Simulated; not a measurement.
The numbers below are computed, except where a source is named.
All-electron atom: Ho+ in [Kr] 4d10 4f11.5 5s1.5 5p6 6s1 (fractional occupations, a model configuration). Level of theory: Dirac Kohn-Sham, PBE, spin-unpolarised, spherical densities, finite nucleus; open shells fill j = l - 1/2 first; Fermi nuclear charge, rms radius 5.2022 fm (a radial shooting solver on a logarithmic mesh with Libxc functionals).

Radial electron density D(r) = 4 pi r^2 rho(r):

r (bohr),D(r) (e/bohr)
0.004052,38.71
0.004717,46.17
0.005491,54.28
0.006393,62.76
0.007502,71.62
0.008734,79.40
0.01017,85.89
0.01184,90.41
0.01378,92.48
0.01604,91.93
0.01882,89.01
0.02192,85.21
0.02551,82.23
0.0297,82.06
0.03458,86.20
0.04058,95.28
0.04724,106.3
0.05499,115.8
0.06402,119.6
0.07453,115.4
0.08676,105.2
0.1018,94.33
0.1185,90.79
0.138,95.98
0.1606,104.4
0.187,106.2
0.2177,94.84
0.2555,72.75
0.2974,54.32
0.3463,47.90
0.4031,52.15
0.4693,57.24
0.5507,54.41
0.6411,43.84
0.7463,31.28
0.8689,21.66
1.011,16.01
1.178,12.70
1.382,9.821
1.609,7.017
1.873,4.449
2.18,2.536
2.538,1.382
2.955,0.7956
3.467,0.4978
4.037,0.3268
4.699,0.1943
5.471,0.09694
6.369,0.03862
7.414,0.01171
8.701,0.002358
10.13,0.0003549

D(r) has 4 maxima, at r = 0.0143, 0.0640, 0.178, 0.488 bohr, and minima at 0.0279, 0.117, 0.346 bohr, inside which lie 2.02, 11.18, 29.58 electrons.

Time and hardware: the run behind this took 0.24 s of wall time on one thread (processor not recorded).
